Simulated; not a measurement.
Start from `CC(C)(C)[O][In]([F])[Cl]` and change one atom or group to get `CC(C)(C)[O][Cu]`.

PBE0-D4/def2-TZVP geometries, multiplicity 1. Each molecule was computed in one conformer, which needn't be the lowest.

Elements past krypton have def2 core potentials. Scalar relativity is left out up to krypton.

| property | `CC(C)(C)[O][In]([F])[Cl]` |
| --- | --- |
| HOMO energy (PBE0/def2-TZVPP) / eV | -8.27 |
| size of the dipole moment (B3LYP/def2-TZVPP) / D | 3.42 |
| size of the dipole moment (PBE/def2-TZVPP) / D | 3.38 |
| LUMO energy (PBE/def2-TZVPP) / eV | -3.32 |
| size of the dipole moment (ωB97M-V/def2-TZVPP) / D | 3.28 |
| HOMO energy (PBE/def2-TZVPP) / eV | -6.76 |

**Question.** Give the same properties after the change, and the shifts. (Best estimate.)

**Answer.** The program gave:
| property | `CC(C)(C)[O][Cu]` | shift |
| --- | --- | --- |
| HOMO energy (PBE0/def2-TZVPP) / eV | -6.26 | 2.01 |
| size of the dipole moment (B3LYP/def2-TZVPP) / D | 3.23 | -0.19 |
| size of the dipole moment (PBE/def2-TZVPP) / D | 2.50 | -0.88 |
| LUMO energy (PBE/def2-TZVPP) / eV | -3.44 | -0.12 |
| size of the dipole moment (ωB97M-V/def2-TZVPP) / D | 3.94 | 0.66 |
| HOMO energy (PBE/def2-TZVPP) / eV | -4.89 | 1.87 |

With PBE0 the HOMO rises by 2.01 eV and the LUMO falls by 0.07 eV, so the gap narrows by about 2.08 eV. PBE moves the HOMO by 1.87 eV and ωB97M-V by 2.03 eV. Dipoles are sizes alone; their direction can turn.

B3LYP here is the variant with VWN-RPA as its local correlation; programs differ in this.

Wall times of runs on species here (15 to 17 atoms): PBE0-D4/def2-TZVPP single point (2 runs), 2.6 to 3.9 s each; B97M-V/def2-TZVPP single point (2 runs), 4.1 s each; wB97M-V/def2-TZVPP single point (2 runs), 7 to 14 s each; PBE0-D4/def2-TZVP relaxation (2 runs), 12 to 55 s each; PBE0-D4/def2-TZVP vibrational analysis, 2.9 min. They ran on one NVIDIA H100 GPU, with 2 threads of AMD EPYC 7R13 (where recorded). Some hosts and some GPUs were shared with other jobs. The program was a development build.
